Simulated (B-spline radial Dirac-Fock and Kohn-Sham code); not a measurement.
**Form factor and incoherent scattering function of Pu⁸¹⁺**

System: the Pu⁸¹⁺ ion, [Ne] 3s2 3p1.

Input file task.json (cfg lists n, l and occupation; rrms is the nuclear radius in fm):

```json
{"items": [{
  "Z": 94,
  "q": 81,
  "cfg": [[1, 0, 2], [2, 0, 2], [2, 1, 6], [3, 0, 2], [3, 1, 1]],
  "A": 244,
  "rrms": 5.8948,
  "do": ["scatter"],
  "s": [0.0, 0.03, 0.04, 0.06, 0.07, 0.1, 0.12, 0.16, 0.21, 0.27, 0.35, 0.45, 0.58, 0.75, 0.97, 1.26, 1.63, 2.11, 2.73, 3.53, 4.58, 5.92, 7.67],
  "pz": [0, 0.1, 0.2, 0.3, 0.4, 0.5, 0.6, 0.8, 1.0, 1.2, 1.4, 1.6, 1.8, 2.0, 2.5, 3.0, 4.0, 5.0, 7.0, 10.0, 15.0, 20.0, 30.0, 40.0, 60.0, 100.0],
  "hv_scatter": [1000, 2000, 5000, 10000, 17479.3, 50000, 100000, 200000]
}]}
```

Launch: `python xray_run.py task.json out`

Model: configuration-average Dirac-Fock orbitals. Program: a radial B-spline solver. f₀ is the Fourier transform of the spherical electron density, S the Waller-Hartree incoherent function, and s = sin θ/λ. The electron scattering factor follows from the Mott-Bethe formula f_e = 0.023934 Å⁻¹·(Z − f₀)/s².

```tsv
s (Å⁻¹)	f₀	S	f_e (Å)
0	13.000	0.000	–
0.03	12.999	0.001	2154.075
0.04	12.999	0.002	1211.674
0.06	12.998	0.003	538.530
0.07	12.997	0.005	395.659
0.1	12.994	0.009	193.881
0.12	12.991	0.014	134.644
0.16	12.983	0.024	75.744
0.21	12.972	0.041	43.976
0.27	12.953	0.068	26.609
0.35	12.921	0.114	15.841
0.45	12.871	0.187	9.589
0.58	12.786	0.306	5.778
0.75	12.647	0.501	3.462
0.97	12.420	0.808	2.075
1.26	12.053	1.285	1.235
1.63	11.495	1.961	0.743
2.11	10.679	2.850	0.448
2.73	9.585	3.890	0.271
3.53	8.279	4.988	0.165
4.58	6.893	6.152	0.099
5.92	5.571	7.417	0.060
7.67	4.236	8.776	0.037
```

f₀ starts at the number of electrons, 13, and has fallen to half at s ≈ 4.98 Å⁻¹. The sum of ⟨r²⟩ over the electrons is 0.08768 bohr². For an ion f_e diverges as s goes to zero, because of the net charge.

Values without a named source are computed, but for edge energies of neutral atoms, which are taken from tables.
